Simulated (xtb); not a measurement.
xtb input (GFN1-xTB):

```bash
xtb mol.xyz --gfn 1 --sp --chrg -1 --uhf 0
```
mol.xyz:
```
4

C      1.18542969    -0.38450131    -0.18488548
C      0.01177011     0.02005974     0.00595913
O     -1.17207120     0.27784900     0.14939956
H      2.19337076    -0.03614256    -0.12163843
```

End of the output:

```
         :::::::::::::::::::::::::::::::::::::::::::::::::::::
         ::                     SUMMARY                     ::
         :::::::::::::::::::::::::::::::::::::::::::::::::::::
         :: total energy              -9.623898192849 Eh    ::
         :: gradient norm              0.044785647698 Eh/a0 ::
         :: HOMO-LUMO gap              5.768071954559 eV    ::
         ::.................................................::
         :: SCC energy                -9.755289423356 Eh    ::
         :: -> electrostatic           0.193320552162 Eh    ::
         :: repulsion energy           0.132008235125 Eh    ::
         :: dispersion energy         -0.000617004618 Eh    ::
         :: halogen bond corr.         0.000000000000 Eh    ::
         :: add. restraining           0.000000000000 Eh    ::
         :: total charge              -1.000000000000 e     ::
         :::::::::::::::::::::::::::::::::::::::::::::::::::::

           -------------------------------------------------
          |                Property Printout                |
           -------------------------------------------------

    * Orbital Energies and Occupations

         #    Occupation            Energy/Eh            Energy/eV
      -------------------------------------------------------------
         1        2.0000           -0.5052280             -13.7480
         2        2.0000           -0.3725379             -10.1373
         3        2.0000           -0.3210024              -8.7349
         4        2.0000           -0.2986556              -8.1268
         5        2.0000           -0.2958405              -8.0502
         6        2.0000           -0.2708198              -7.3694
         7        2.0000           -0.1447389              -3.9385
         8        2.0000           -0.1391262              -3.7858 (HOMO)
         9                          0.0728465               1.9823 (LUMO)
        10                          0.1052331               2.8635
        11                          0.1627974               4.4299
        12                          0.4789029              13.0316
        13                          0.7397855              20.1306
        14                          1.5077261              41.0273
      -------------------------------------------------------------
                  HL-Gap            0.2119727 Eh            5.7681 eV
             Fermi-level           -0.0331399 Eh           -0.9018 eV

  Mulliken/CM5 charges         n(s)   n(p)   n(d)
Note: The following floating-point exceptions are signalling: IEEE_DENORMAL
normal termination of xtb
     1C    -0.69923 -0.74802   1.133  3.566  0.000
     2C     0.34409  0.37655   1.017  2.639  0.000
     3O    -0.66456 -0.70221   1.762  4.903  0.000
     4H     0.01970  0.07369   0.980  0.000  0.000

Wiberg/Mayer (AO) data.
largest (>0.10) Wiberg bond orders for each atom

 ---------------------------------------------------------------------------
     #   Z sym  total        # sym  WBO       # sym  WBO       # sym  WBO
 ---------------------------------------------------------------------------
     1   6 C    3.674 --     2 C    2.356     4 H    0.980     3 O    0.338
     2   6 C    3.915 --     1 C    2.356     3 O    1.548
     3   8 O    1.900 --     2 C    1.548     1 C    0.338
     4   1 H    1.005 --     1 C    0.980
 ---------------------------------------------------------------------------

Topologies differ in total number of bonds
Writing topology from bond orders to xtbtopo.mol

 dipole moment from electron density (au)
     X       Y       Z
   0.1799   0.3815   0.1155  total (Debye):    1.111

           -------------------------------------------------
          | TOTAL ENERGY               -9.623898192849 Eh   |
          | GRADIENT NORM               0.044785647698 Eh/α |
          | HOMO-LUMO GAP               5.768071954559 eV   |
           -------------------------------------------------

------------------------------------------------------------------------
------------------------------------------------------------------------
 total:
 SCF:
```
